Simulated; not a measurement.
## Which isomer of CH6GeOS gives these data?

These gas-phase data were calculated for one isomer of CH6GeOS at B3LYP-D3(BJ)/def2-SVP (harmonic, unscaled wavenumbers; equilibrium rotational constants with average atomic masses):

* rotational constants: 6.871, 2.001, 1.875 GHz
* all wavenumbers above 1500 cm⁻¹: 3842, 3152, 3142, 3042, 2180, 2098

Candidates:

(1) `[CH3][Ge@H]([OH])[SH]`, a singlet
(2) `C[S][GeH2][OH]`, a singlet

Question: Which structure fits?

Answer: Candidate (2). No mode falls between 2500 and 2800 cm⁻¹, where the S–H stretch of (1) would stand.

The same quantities for all candidates:

```tsv
	rotational constants (GHz)	wavenumbers above 1500 cm⁻¹	E above the lowest, B3LYP-D3(BJ)/def2-SVP (kcal/mol)
(1)	5.181, 2.637, 2.05	3837, 3156, 3149, 3046, 2668, 2115	0.0
(2)	6.871, 2.001, 1.875	3842, 3152, 3142, 3042, 2180, 2098	13.6
```

Harmonic stretches to hydrogen usually lie a few per cent above observed fundamentals. Each candidate is one conformer. Programs: an electronic-structure code.

Run times: 4 timed runs behind this (inputs of 10 atoms) needed 42 s to 2.2 min of wall time each, on 2 threads of Arm Neoverse V1. Launch command: `dft run input.yaml --threads 2 --pin off --max-ram 4350MiB --events-out events.jsonl --progress --plain --runs-dir runs`. The hosts were shared, and the program was a development build.
